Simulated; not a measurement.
Input (X2C-CCSD(T)/cc-pVTZ-DK):

Input:
```yaml
crystal:
  periodic: [false, false, false]
  atoms:
    - {symbol: F, position_ang: [-0.00000000, -0.00000000, -1.20332382]}
    - {symbol: B, position_ang: [0.00000000, 0.00000000, 0.02582666]}
    - {symbol: O, position_ang: [0.00000000, 0.00000000, 1.33759763]}
basis:
  gaussian:
    orbitals: cc-pVTZ-DK
total_charge: 1
magnetization: {spin_polarized: true, initial_magnetization: 1}
correlation: {method: ccsd_t, electrons: outside_noble_gas}
```

End of the output:

```
integrals: 0.13 GiB planned
561 factors; integrals over basis functions are off by at most 1.7e-3 eV
mean field: 0.17 GiB planned
mean field evaluation 1: about -5408.0622 eV, gradient 3.7e1 eV
mean field evaluation 2: about -5408.0604 eV, gradient 3.7e1 eV
mean field evaluation 4: about -5411.9726 eV, gradient 2.0e0 eV
mean field evaluation 8: about -5411.9986 eV, gradient 2.6e-3 eV
mean field evaluation 16: about -5411.9982 eV, gradient 2.9e-1 eV
mean field evaluation 32: about -5411.9837 eV, gradient 8.0e-1 eV
mean field evaluation 64: about -5411.9986 eV, gradient 5.1e-3 eV
mean field -5411.99857530 eV, -198.8872792578 hartree, gradient 5.3e-6 eV, S^2 0.756496; 3 other end points of the search recorded, 0 dependent functions left out
determinant -5411.99857530 eV, -198.8872792578 hartree, with singles and doubles -5425.85005395 eV, -199.3963117096 hartree
determinant -5409.30899857 eV, -198.7884391361 hartree, with singles and doubles -5423.31395866 eV, -199.3031119265 hartree
3 core orbitals not correlated
reference -5411.99857530 eV, -198.8872792578 hartree; 8, 7 occupied and 79, 80 virtual orbitals, 561 factors
second order -13.54615155 eV of doubles, -0.00000000 eV of singles
coupled cluster: 0.42 GiB planned
cycle   1  -13.81063639 eV  change    -1.5e0 eV  update   2.2e-2
cycle   2  -13.85488073 eV  change   -4.4e-2 eV  update   5.0e-3
cycle   3  -13.85449889 eV  change    3.8e-4 eV  update   2.7e-3
cycle   4  -13.85683561 eV  change   -2.3e-3 eV  update   1.1e-3
cycle   5  -13.85735140 eV  change   -5.2e-4 eV  update   5.7e-4
cycle   6  -13.85772860 eV  change   -3.8e-4 eV  update   2.5e-4
cycle   7  -13.85778267 eV  change   -5.4e-5 eV  update   1.2e-4
cycle   8  -13.85776746 eV  change    1.5e-5 eV  update   3.4e-5
cycle   9  -13.85775887 eV  change    8.6e-6 eV  update   1.7e-5
perturbative correction -0.46715883 eV, -0.0171677704 hartree
Total energy: -5426.32349300 eV, -199.4137102736 hartree
Relativity: scalar
```
